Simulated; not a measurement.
`C[SiH2][SiH]1C=N1` + `[F][GaH2]` → `F[SiH]1C=N1` + `C[SiH2][GaH2]`  (redistribution)

Program: an electronic-structure code. Geometries: PBE0-D4/def2-TZVP. ΔE: electronic, gas phase. CCSD(T)/CBS is the MP2 limit (def2-TZVPP, def2-QZVPP) plus CCSD(T) − MP2 in def2-TZVPP, frozen cores. DFT in def2-TZVPP. B3LYP here is the variant with VWN-RPA as its local correlation; programs differ in this. For Ga outer-core shells are correlated without core-valence functions, which leaves a few kJ/mol of doubt a bond. Scalar relativity is left out up to krypton. Each species was taken in one conformer, which may not be the lowest.

```tsv
level	ΔE (kJ/mol)
B3LYP	-34.5
SCS-MP2/def2-TZVPP	-33.1
```

Q: What does CCSD(T)/CBS give? (Estimate.)

A: Computed: -37.8 kJ/mol. The listed levels differ from it by 3.3, 4.7 kJ/mol.

Largest T1 diagnostic among the species: 0.016.

In def2-TZVPP, CCSD(T) changes the Hartree–Fock value by +17.8 kJ/mol (the triples alone add +5.6 kJ/mol) and MP2 changes it by +19.3 kJ/mol. From PBE to PBE0 (25 % exact exchange), in def2-TZVPP and without D4, ΔE moves by −9.2 kJ/mol.

CCSD(T)/CBS has its own doubt, a few kJ/mol and more with outer-core shells, so smaller differences from it don't rank the levels.

Wall-clock times of runs on species here (4 to 12 atoms): PBE0-D4/def2-TZVPP single point (4 runs), 1.9 to 4.5 s each; CCSD(T)/def2-TZVPP single point (4 runs), 6.5 s to 2.3 min each. They ran on 2 to 4 threads of Arm Neoverse V1 or Arm Neoverse V2 (where recorded). Some hosts were shared, and the program was a development build.
